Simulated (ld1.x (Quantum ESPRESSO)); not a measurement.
revPBE ultrasoft dataset for Am, scalar-relativistic all-electron reference.

Input for ld1.x (Quantum ESPRESSO) 7.5:

```
&input
   title='Am', zed=95., rel=1, dft='REVPBE', iswitch=3,
   config='[Rn] 5f6.5 6d0.5 7s2 7p0',
   nld=4, rlderiv=4.35, eminld=-2.0, emaxld=5.0, deld=0.02
 /
 &inputp
   pseudotype=3, tm=.true., lloc=-1, rcloc=1.95,
   nlcc=.true.,
   which_augfun='PSQ', rmatch_augfun_nc=.true.,
   file_pseudopw='Am.UPF', file_wfcaegen='ae.wfc', file_wfcncgen='nc.wfc', file_beta='beta', file_chi='chi', file_wfcusgen='us.wfc'
 /
8
7S  1  0   2.00   0.00  2.80  3.85  0.0
7S  1  0   0.00   0.55  2.80  3.85  0.0
7P  2  1   0.00   0.00  3.80  4.00  0.0
7P  2  1   0.00   0.50  3.80  4.00  0.0
6D  3  2   0.50   0.00  2.60  3.45  0.0
6D  3  2   0.00   0.20  2.60  3.45  0.0
5F  4  3   6.50   0.00  1.10  1.25  0.0
5F  4  3   0.00   0.15  1.10  1.25  0.0
 &test
   configts(1)='5f6.5 6d0.5 7s2 7p0'
 /
```

Command:

```bash
ld1.x < Am.in > Am.out
```

Output (shortened: banner, matrices, multipoles, cross overlaps and the repeated all-electron block are left out):

```
[... start of the log left out ...]
       Zero norm: self consistency problem; state:  3 (l=  0, j=0.0)
       Zero norm: self consistency problem; state:  3 (l=  0, j=0.0)
       Zero norm: self consistency problem; state:  3 (l=  0, j=0.0)
       Zero norm: self consistency problem; state:  3 (l=  0, j=0.0)
       Zero norm: self consistency problem; state:  3 (l=  0, j=0.0)
       Zero norm: self consistency problem; state:  3 (l=  0, j=0.0)
       Zero norm: self consistency problem; state:  3 (l=  0, j=0.0)
       Zero norm: self consistency problem; state:  3 (l=  0, j=0.0)
       Zero norm: self consistency problem; state:  3 (l=  0, j=0.0)
       Zero norm: self consistency problem; state:  3 (l=  0, j=0.0)
       Zero norm: self consistency problem; state:  3 (l=  0, j=0.0)
       Zero norm: self consistency problem; state:  3 (l=  0, j=0.0)
       Zero norm: self consistency problem; state:  3 (l=  0, j=0.0)
       Zero norm: self consistency problem; state:  3 (l=  0, j=0.0)
       Zero norm: self consistency problem; state:  3 (l=  0, j=0.0)
       Zero norm: self consistency problem; state:  3 (l=  0, j=0.0)
       Zero norm: self consistency problem; state:  3 (l=  0, j=0.0)
       Zero norm: self consistency problem; state:  3 (l=  0, j=0.0)
       Zero norm: self consistency problem; state:  3 (l=  0, j=0.0)
       Zero norm: self consistency problem; state:  3 (l=  0, j=0.0)
       Zero norm: self consistency problem; state:  3 (l=  0, j=0.0)
       Zero norm: self consistency problem; state:  3 (l=  0, j=0.0)
       Zero norm: self consistency problem; state:  3 (l=  0, j=0.0)
       Zero norm: self consistency problem; state:  3 (l=  0, j=0.0)
       Zero norm: self consistency problem; state:  3 (l=  0, j=0.0)
       Zero norm: self consistency problem; state:  3 (l=  0, j=0.0)
       Zero norm: self consistency problem; state:  3 (l=  0, j=0.0)
       Zero norm: self consistency problem; state:  3 (l=  0, j=0.0)
       Zero norm: self consistency problem; state:  3 (l=  0, j=0.0)

 %%%%%%%%%%%%%%%%%%%%%%%%%%%%%%%%%%%%%%%%%%%%%%%%%%%%%%%%%%%%%%%%%%%%%%%%%%%%%%
     Error in routine run_pseudo (1):
     Errors in PS-KS equation
 %%%%%%%%%%%%%%%%%%%%%%%%%%%%%%%%%%%%%%%%%%%%%%%%%%%%%%%%%%%%%%%%%%%%%%%%%%%%%%

     stopping ...
```

The run stopped because the pseudo-atom solver did not find the valence states with the expected number of nodes, which is the usual sign of a ghost state.

The run took about 1.1 s on one core of a shared server CPU.
